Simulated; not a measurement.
All values below come from an electronic-structure code with PBE0-D3(BJ)/def2-SVP // PBE-D3(BJ)/def2-SVP. Gas-phase values, no solvent. One relaxed conformer stands for a flexible species; it need not be the lowest.  In the def2 sets, heavy atoms carry core potentials.

Reference species: drum (HSn)5(methylSn)O6(HCO2)6 (neutral, multiplicity 1).

```
Item              Value
-------------  --------
HOMO–LUMO gap   6.36 eV
LUMO           -1.72 eV
HOMO           -8.08 eV
```

After one change: the HOMO–LUMO gap falls by 1.04 eV; the LUMO falls by 0.05 eV; the HOMO goes up by 0.99 eV.

Q: Which change was made? The new species is one of these.
(A) drum (HSn)5(benzylSn)O6(HCO2)6
(B) drum (HSn)5(isopropylSn)O6(HCO2)6
(C) drum (HSn)5(allylSn)O6(HCO2)6
(D) drum (HSn)5(tert-butylSn)O6(HCO2)6

A: C, drum (HSn)5(allylSn)O6(HCO2)6
